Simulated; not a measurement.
Pt I, configuration [Xe] 4f14 5d(up 4.875, down 4.125) 6s(up 0.5, down 0.5) (fractional occupations, a model configuration). Method: scalar-relativistic Kohn-Sham, PBE, spin-polarised, spherical densities, finite nucleus; Fermi nuclear charge, rms radius 5.427 fm; computed with a radial shooting solver on a logarithmic mesh with Libxc functionals.

Normalised radial functions P(r) = r R(r), r in bohr:

| r | 5p down | 5d up | 6s up |
|---|---|---|---|
| 0.001609 | 0.0049 | 0.0000 | 0.0321 |
| 0.002538 | 0.0104 | 0.0001 | 0.0428 |
| 0.004037 | 0.0222 | 0.0003 | 0.0540 |
| 0.00637 | 0.0455 | 0.0010 | 0.0612 |
| 0.01005 | 0.0892 | 0.0033 | 0.0562 |
| 0.01598 | 0.1625 | 0.0108 | 0.0267 |
| 0.02522 | 0.2505 | 0.0319 | -0.0312 |
| 0.03979 | 0.2833 | 0.0833 | -0.0890 |
| 0.06328 | 0.1161 | 0.1789 | -0.0663 |
| 0.09984 | -0.2592 | 0.2624 | 0.0717 |
| 0.1588 | -0.3581 | 0.1542 | 0.1199 |
| 0.2505 | 0.2678 | -0.2167 | -0.1095 |
| 0.3953 | 0.5382 | -0.3745 | -0.1403 |
| 0.6286 | -0.4742 | 0.1413 | 0.2420 |
| 0.9918 | -1.1174 | 0.7454 | 0.1651 |
| 1.565 | -0.6233 | 0.7785 | -0.4113 |
| 2.489 | -0.1223 | 0.4413 | -0.6547 |
| 3.927 | -0.0074 | 0.1563 | -0.4139 |
| 6.245 | -0.0001 | 0.0297 | -0.1206 |
| 9.853 | 0.0000 | 0.0023 | -0.0129 |

5p down: eigenvalue -55.808 eV, 3 radial nodes at r = 0.0739, 0.214, 0.526 bohr, <r> = 1.10 bohr, 90 % of the charge inside 1.61 bohr. 5d up: eigenvalue -6.356 eV, 2 radial nodes at r = 0.196, 0.573 bohr, <r> = 1.69 bohr, 90 % of the charge inside 2.70 bohr. 6s up: eigenvalue -5.764 eV, 5 radial nodes at r = 0.0202, 0.0809, 0.209, 0.475, 1.14 bohr, <r> = 2.92 bohr, 90 % of the charge inside 4.41 bohr.

The calculation behind this needed 0.28 s on one thread (processor not recorded).
